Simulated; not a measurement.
Consider the formal exchange of groups at the Sn–C bond: `C#[C][SnH2][CH3]` + `CB(N)F` → `[CH3][SnH2][B](N)F` + `C#CC`.

Calculated with an electronic-structure code (gas phase, PBE0-D4/def2-TZVP geometries, no zero-point term in ΔE). CBS: MP2 limit from def2 TZ/QZ plus the TZ coupled-cluster correction, frozen cores. This one scheme is used for every species. DFT in def2-TZVPP. Elements past krypton have def2 core potentials. For Sn outer-core shells are correlated without core-valence functions, which leaves a few kJ/mol of doubt a bond. One conformer a species, not always the lowest.

```csv
level,ΔE (kcal/mol)
ωB97M-V,13.8
PBE,9.9
```

Q: What does CCSD(T)/CBS give? (Best estimate.)

A: Computed: +14.4 kcal/mol. The listed levels differ from it by -0.6, -4.5 kcal/mol.

Largest T1 diagnostic among the species: 0.013.

In def2-TZVPP, CCSD(T) changes the Hartree–Fock value by −1.3 kcal/mol (the triples alone add −0.1 kcal/mol) and MP2 changes it by −1.0 kcal/mol. From PBE to PBE0 (25 % exact exchange), in def2-TZVPP and without D4, ΔE moves by +1.4 kcal/mol.

CCSD(T)/CBS has its own doubt, a few kJ/mol and more with outer-core shells, so smaller differences from it don't rank the levels.

Wall-clock times of runs on species here (7 to 12 atoms): PBE0-D4/def2-TZVPP single point (4 runs), 0.75 to 8.5 s each; PBE0-D4/def2-TZVP vibrational analysis (3 runs), 21 to 92 s each. They ran on 2 to 4 threads of various AMD EPYC and Arm Neoverse processors. The hosts were shared with other jobs. The program was a development build.
